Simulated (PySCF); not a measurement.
Several orderings of computed values.

Species are written as SMILES; each is one conformer at its optimised geometry, gas phase, non-relativistic unless stated. Electronic properties by PySCF.

Dipoles, sizes and rotational constants follow the conformer. The torsions of the flexible species, by atom-mapped SMILES:
- `[CH3:1][CH2:2][C:3]([CH3:4])([CH3:5])[C:6]1=[N:7][CH2:8]1`: C1–C2–C3–C4 -59°, C2–C3–C6–N7 -126°
- `[O:1]=[C:2]([OH:3])[CH2:4][c:5]1[cH:6][cH:7][c:8]([F:9])[cH:10][cH:11]1`: O1–C2–C4–C5 0°, C2–C4–C5–C6 -89°, H–O3–C2–O1 0°
- `[CH3:1][S:2](=[O:3])(=[O:4])[C:5]1=[CH:6][CH2:7][CH+:8][CH:9]=[CH:10]1`: C1–S2–C5–C6 -103°
- `[CH3:1][CH2:2][CH2:3][NH2:4]`: C1–C2–C3–N4 -175°, H–N4–C3–C2 -62°, H–N4–C3–C2 179°
- `[O:1]=[C:2]([OH:3])[c:4]1[cH:5][cH:6][cH:7][c:8]([CH2:9][F:10])[cH:11]1`: O1–C2–C4–C5 180°, C7–C8–C9–F10 -3°, H–O3–C2–O1 0°
- `[CH3:1][CH2:2][O:3][c:4]1[o:5][c:6]([Cl:7])[n:8][c:9]1[F:10]`: C1–C2–O3–C4 74°, C2–O3–C4–O5 3°
- `[Cl:1][SiH2:2][c:3]1[cH:4][cH:5][cH:6][o:7]1`: Cl1–Si2–C3–C4 -1°
- `[CH3:1][CH2:2][c:3]1[cH:4][cH:5][p-:6][c:7]1[O:8][CH3:9]`: C1–C2–C3–C4 -95°, P6–C7–O8–C9 0°

The conformers of `N[SiH2]O[SiH2]N([SiH3])C[SiH3]` aren't listed.

Question: Rank by HOMO–LUMO gap, lowest first (PBE0/pcSseg-1 at GFN2-xTB geometries).
A. `N[SiH2]O[SiH2]N([SiH3])C[SiH3]` (CH14N2OSi4)
B. `CS(=O)(=O)C1=CC[CH+]C=C1` ([C7H9O2S]+)
C. `CCCN` (C3H9N)
D. `CC(CC)(C)C1CN=1` (C7H13N)
E. `O=C(O)c1cccc(CF)c1` (C8H7FO2)
F. `O=C(O)CC1=CC=C(F)C=C1` (C8H7FO2)

Answer: B (3.71 eV), E (6.05 eV), F (6.58 eV), A (6.93 eV), D (7.38 eV), C (8.22 eV).

Question: Rank by dipole moment, highest first (PBE0/pcSseg-1 at GFN2-xTB geometries).
A. `CCCN` (C3H9N)
B. `Cl[SiH2]c1ccco1` (C4H5ClOSi)
C. `CCC(C)(C)C1=NC1` (C7H13N)
D. `CCOc1oc(Cl)nc1F` (C5H5ClFNO2)

Answer: D (4.23 D), C (2.94 D), B (1.60 D), A (1.30 D).

Question: Rank by HOMO energy, lowest first (PBE0/pcSseg-1 at GFN2-xTB geometries).
A. `CS(=O)(=O)C1=CC[CH+]C=C1`
B. `CCOc1oc(Cl)nc1F`
C. `CCC(C)(C)C1=NC1`
D. `Cl[SiH2]c1ccco1`
E. `O=C(O)C1=CC=CC(CF)=C1`
F. `c1(F)ccc(cc1)CC(O)=O`

Answer: A (-12.50 eV), E (-7.60 eV), C (-7.33 eV), F (-7.15 eV), D (-6.93 eV), B (-6.38 eV).

Question: Rank by smallest rotational constant, highest first (GFN2-xTB).
A. `C1N=C1C(C)(C)CC` (C7H13N)
B. `O=C(O)C1=CC=CC(CF)=C1` (C8H7FO2)
C. `C(CN)C` (C3H9N)
D. `CCc1cc[p-]c1OC` ([C7H10OP]-)
E. `CS(=O)(=O)C1=CC[CH+]C=C1` ([C7H9O2S]+)
F. `o1c(c(nc1Cl)F)OCC` (C5H5ClFNO2)

Answer: C (3.534 GHz), A (1.479 GHz), D (0.818 GHz), E (0.701 GHz), F (0.569 GHz), B (0.501 GHz).

Cost: 9 timed runs behind this (PBE0/pcSseg-1 NMR shielding; inputs of 12 to 22 atoms) took 12 to 58 s of wall time each (median 40 s), on one thread of Arm Neoverse V1 or Intel Xeon 6975P-C (where recorded). Some hosts were shared with other jobs.
